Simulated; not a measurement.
## Interaction energy ladder

The pair of N₂ (SMILES N#N, atoms 1–2) and C₄H₂O₃ (SMILES O=C1C=CC(=O)O1, atoms 3–11), both closed shells, in one local arrangement (a lower one may exist), relaxed at PBE0-D4/def2-TZVP:

| atom | x (Å) | y (Å) | z (Å) |
| --- | --- | --- | --- |
| N1 | 0.1474 | -0.9887 | -3.4289 |
| N2 | 0.9632 | -1.2265 | -4.1101 |
| O3 | 1.7778 | -0.2972 | -0.6318 |
| C4 | 0.9138 | -0.0215 | 0.1342 |
| C5 | -0.5556 | 0.0062 | -0.0657 |
| C6 | -1.1153 | 0.3754 | 1.0793 |
| C7 | -0.0326 | 0.6018 | 2.0668 |
| O8 | -0.1001 | 0.9393 | 3.2023 |
| O9 | 1.1678 | 0.3463 | 1.4376 |
| H10 | -1.0093 | -0.2450 | -1.0127 |
| H11 | -2.1572 | 0.5099 | 1.3290 |

Basis: def2-TZVPPD, with def2-QZVPPD for the basis limit; cores frozen in the correlated methods. B3LYP uses VWN-RPA correlation. Extrapolation: Hartree–Fock as exp(−7.88 √X), correlation as X^−2.97. Interaction energies count from these two fragments, frozen as in the pair, with the counterpoise correction; negative means bound.

(1) What is the interaction energy by CCSD(T) at an estimated basis limit (MP2 extrapolated from triple and quadruple zeta, plus CCSD(T) − MP2 in triple zeta)? (To be estimated.)

(2) Which atoms make the shortest contact between the fragments?

The T1 diagnostic stays at or below 0.017. The restricted Hartree–Fock reference is unstable towards an unrestricted one at one or more of these structures.

## Answers

(1) By the calculation: -1.22 kcal/mol. Hartree–Fock alone gives -0.04 kcal/mol at the basis limit. It counts from the two fragments frozen as in the pair.

The same quantity by other methods in triple zeta, and each one's difference from that estimate:
| method | E_int (kcal/mol) | difference |
| --- | --- | --- |
| PBE-D4 | -1.31 | -0.09 |
| revPBE-D4 | -0.88 | 0.35 |
| BLYP-D4 | -0.89 | 0.33 |
| r2SCAN-D4 | -1.02 | 0.20 |
| B97M-V | -1.21 | 0.01 |
| PBE0-D4 | -1.22 | 0.00 |
| B3LYP-D4 | -1.08 | 0.14 |
| HSE06-D4 | -1.23 | -0.01 |
| wB97X-V | -1.25 | -0.03 |
| wB97M-V | -1.14 | 0.08 |
| B2PLYP | -0.67 | 0.55 |
| HF | -0.03 | 1.19 |
| MP2 | -1.28 | -0.06 |
| CCSD | -0.96 | 0.27 |
| CCSD(T) | -1.13 | 0.09 |
Differences are method less estimate.

(2) N1 and H10, 2.78 Å apart.

Basis-set superposition shift (counterpoise-corrected less uncorrected): CCSD(T) 0.38; MP2 0.39; HF 0.04; PBE0-D4 0.06; wB97M-V 0.07 kcal/mol.

For scale, one of the runs: CCSD(T)/def2-TZVPPD, 376 basis functions (an equivalent command: `dft run in.yaml --threads 3 --backend cuda`). Hardware: 3 CPU threads and a share of one NVIDIA H100, shared host. Wall time 13 s; peak host memory 1.5 GiB.
